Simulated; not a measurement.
Reactions of `[F][Ge]1([SiH3])[BH][CH2]1`.

Calculated with an electronic-structure code (gas phase, PBE0-D4/def2-TZVP geometries, no zero-point term in ΔE). CCSD(T)/CBS adds triple-zeta CCSD(T) − MP2 to the extrapolated MP2 energy (def2 sets, frozen cores). This one scheme is used for every species. DFT in def2-TZVPP. Elements past krypton have def2 core potentials. For Cd, Ge outer-core shells are correlated without core-valence functions, which leaves a few kJ/mol of doubt a bond. Scalar relativity is left out up to krypton. One conformer a species, not always the lowest.

```csv
reaction,CCSD(T)/CBS(def2) (eV)
`[F][Ge]1([SiH3])[BH][CH2]1` + `[OH][Al]([OH])[OH]` → `[OH][Al]([OH])[O][SiH3]` + `[F][GeH]1[BH][CH2]1`,-0.84
`[F][Ge]1([SiH3])[BH][CH2]1` + `[SiH3][NH][GeH3]` → `[SiH3][N]([SiH3])[GeH3]` + `[F][GeH]1[BH][CH2]1`,-0.36
`[F][Ge]1([SiH3])[BH][CH2]1` + `[OH][Cd][OH]` → `[OH][Cd][O][SiH3]` + `[F][GeH]1[BH][CH2]1`,?
`[F][Ge]1([SiH3])[BH][CH2]1` + `[F][AlH][SH]` → `[F][AlH][S][SiH3]` + `[F][GeH]1[BH][CH2]1`,-0.36
`[F][Ge]1([SiH3])[BH][CH2]1` + `[OH][Al]([OH])[SH]` → `[OH][Al]([SH])[O][SiH3]` + `[F][GeH]1[BH][CH2]1`,-0.88
`[F][Ge]1([SiH3])[BH][CH2]1` + `CC(N)S` → `CC(S)N[SiH3]` + `[F][GeH]1[BH][CH2]1`,?
```

Problem. Fill in the missing values. (Estimate.)

Solution. The program gave: `[F][Ge]1([SiH3])[BH][CH2]1` + `[OH][Cd][OH]` → `[OH][Cd][O][SiH3]` + `[F][GeH]1[BH][CH2]1`: -0.83 eV; `[F][Ge]1([SiH3])[BH][CH2]1` + `CC(N)S` → `CC(S)N[SiH3]` + `[F][GeH]1[BH][CH2]1`: -0.29 eV.

Largest T1 diagnostic: 0.017, for `[OH][Cd][OH]`.

Wall times of runs on species here (5 to 14 atoms): PBE0-D4/def2-TZVPP single point (14 runs), 0.5 to 6.5 s each; PBE0-D4/def2-TZVP vibrational analysis (11 runs), 11 s to 4 min each. They ran on 2 to 4 threads of various AMD EPYC, Arm Neoverse and Intel Xeon processors (where recorded). Some hosts were shared with other jobs. The program was a development build.
